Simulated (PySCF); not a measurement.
Constitutional and geometric isomers with formula C3H8Si. Gas-phase values, no solvent. One relaxed conformer stands for each flexible species; it need not be the lowest. Strings in code marks are SMILES.

These are PySCF with PBE-D3(BJ)/def2-TZVP // PBE0-D3(BJ)/def2-TZVP values and carry that method's errors. All candidates: neutral, multiplicity 1. 

```yaml
HOMO: -7.05 eV
HOMO–LUMO gap: 7.12 eV
dipole_moment: 1.01 D
```

### Question
Name which member has these values.
A. `[SiH3]C1CC1`
B. `C=C(C)[SiH3]`
C. `CC(C)=[SiH2]`
D. `C/C=[SiH]/C`

### Answer
A, `[SiH3]C1CC1`. The others give `C=C(C)[SiH3]`: -6.50 eV, 5.27 eV, 0.82 D; `CC(C)=[SiH2]`: -4.96 eV, 3.20 eV, 0.33 D; `C/C=[SiH]/C`: -4.87 eV, 3.53 eV, 1.09 D
